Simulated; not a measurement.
All-electron atom: Db+ in [Rn] 5f14 6d2 7s2 (the NIST ground configuration). Calculated with a radial shooting solver on a logarithmic mesh with Libxc functionals: Dirac Kohn-Sham, PBE, spin-unpolarised, spherical densities, point nucleus; open shells fill j = l - 1/2 first.

Unscreened Slater integrals over Kohn-Sham orbitals (eV). Large and small components are both included. Empty in this configuration: 6d5/2.

F0(6d3/2,6d3/2): 11.129
F2(6d3/2,6d3/2): 5.7786
F0(6d3/2,7s1/2): 9.3452
G2(6d3/2,7s1/2): 3.5196
F0(6d3/2,5f7/2): 14.110
F2(6d3/2,5f7/2): 4.1415
G3(6d3/2,5f7/2): 1.5191
G5(6d3/2,5f7/2): 1.1640
F0(6d3/2,5f5/2): 14.157
F2(6d3/2,5f5/2): 4.0277
G1(6d3/2,5f5/2): 1.7541
G3(6d3/2,5f5/2): 1.4051
F0(6d3/2,6d5/2): 10.718
F2(6d3/2,6d5/2): 5.5363
G2(6d3/2,6d5/2): 5.5145
G4(6d3/2,6d5/2): 3.6217
F0(7s1/2,7s1/2): 8.4201
F0(7s1/2,5f7/2): 10.706
G3(7s1/2,5f7/2): 0.50833
F0(7s1/2,5f5/2): 10.730
G3(7s1/2,5f5/2): 0.48297
F0(7s1/2,6d5/2): 9.1289
G2(7s1/2,6d5/2): 3.7939
F0(5f7/2,5f7/2): 27.028
F2(5f7/2,5f7/2): 13.509
F4(5f7/2,5f7/2): 8.8817
F6(5f7/2,5f7/2): 6.5485
F0(5f7/2,5f5/2): 27.410
F2(5f7/2,5f5/2): 13.706
F4(5f7/2,5f5/2): 9.0158
G2(5f7/2,5f5/2): 13.675
G4(5f7/2,5f5/2): 8.9993
G6(5f7/2,5f5/2): 6.6383
F0(5f7/2,6d5/2): 13.239
F2(5f7/2,6d5/2): 3.6026
F4(5f7/2,6d5/2): 1.7544
G1(5f7/2,6d5/2): 1.5189
G3(5f7/2,6d5/2): 1.2209
G5(5f7/2,6d5/2): 0.94262
F0(5f5/2,5f5/2): 27.809
F2(5f5/2,5f5/2): 13.924
F4(5f5/2,5f5/2): 9.1681
F0(5f5/2,6d5/2): 13.278
F2(5f5/2,6d5/2): 3.4968
F4(5f5/2,6d5/2): 1.6748
G1(5f5/2,6d5/2): 1.3663
G3(5f5/2,6d5/2): 1.1249
G5(5f5/2,6d5/2): 0.87546
F0(6d5/2,6d5/2): 10.352
F2(6d5/2,6d5/2): 5.3578
F4(6d5/2,6d5/2): 3.5130

The run behind this took 0.37 s on one thread (processor not recorded).
